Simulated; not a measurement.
Ne3+, configuration [He] 2s2 2p3. Method: Dirac Kohn-Sham, BLYP, spin-unpolarised, spherical densities, finite nucleus; open shells fill j = l - 1/2 first; Fermi nuclear charge, rms radius 3.0055 fm; computed with a radial shooting solver on a logarithmic mesh with Libxc functionals.

Normalised radial functions P(r) = r R(r) (large component), r in bohr:

r,1s1/2,2s1/2,2p3/2
0.01134,0.6198,0.1653,0.0043
0.016,0.8337,0.2220,0.0085
0.02275,1.1071,0.2940,0.0165
0.03209,1.4215,0.3752,0.0314
0.04563,1.7653,0.4598,0.0594
0.06437,2.0676,0.5234,0.1080
0.09153,2.2508,0.5317,0.1923
0.1291,2.2029,0.4346,0.3226
0.1836,1.8570,0.1784,0.5137
0.259,1.2843,-0.2316,0.7451
0.3682,0.6615,-0.7267,0.9760
0.5194,0.2351,-1.0933,1.1040
0.7385,0.0470,-1.1381,1.0346
1.042,0.0046,-0.8354,0.7623
1.481,0.0001,-0.4023,0.4026
2.089,0.0000,-0.1177,0.1408
2.971,0.0000,-0.0160,0.0255
4.191,0.0000,-0.0008,0.0020
5.959,0.0000,0.0000,0.0000

1s1/2: eigenvalue -915.44 eV, 0 radial nodes, <r> = 0.158 bohr, 90 % of the charge inside 0.282 bohr. 2s1/2: eigenvalue -103.20 eV, 1 radial node at r = 0.216 bohr, <r> = 0.796 bohr, 90 % of the charge inside 1.25 bohr. 2p3/2: eigenvalue -80.544 eV, 0 radial nodes, <r> = 0.755 bohr, 90 % of the charge inside 1.26 bohr.

Timing: the run behind this took 0.05 s on one thread (processor not recorded).
